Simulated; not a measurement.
Coupled-cluster diagnostics for the cluster Nb₂O₂.

Geometry of the singlet (PBE0-D4/def2-TZVP):

```xyz
4

Nb    0.973   -0.941    0.481
Nb   -1.167   -0.751    0.371
O    -0.614    0.909   -0.463
O     0.807    0.783   -0.389
```

In the def2 sets Nb takes a core potential; there is no spin–orbit coupling. Correlated methods freeze 2 core orbitals; core or outer-core shells of Nb are correlated, in sets that lack core-valence functions. The structure holds 1 bond(s) between oxygen atoms. No other spin state of charge 0 was run. Another isomer (quintet) lies 3.79 eV lower at PBE0-D4/def2-TZVP; other spin states weren't run for this one.

(1) Estimate the CCSD(T) correlation energy, the shares of MP2 and (T), T1 and the reference's ⟨S²⟩ for: charge 0, singlet, own geometry in def2-TZVPP; and the rough time on 4 threads of Arm Neoverse V2 on a shared host.

## Answers

(1) 
```tsv
state	basis	correlation (eV)	MP2 share (%)	(T) share (%)	T1	⟨S²⟩ (pure)	wall time	remarks
charge 0, singlet, own geometry	def2-TZVPP	-40.242	103.2	6.8	0.054	0.00 (0.00)	1.7 min	flagged by the program, large T1 (0.054), restricted SCF unstable
```
Customary marks for T1 are 0.02 (closed shells), 0.045 (open shells) and about 0.05 (3d metals). T1 exceeds 0.02 in 1 of 1 rows and 0.045 in 1; the higher it lies, the less the single-reference result can be trusted.
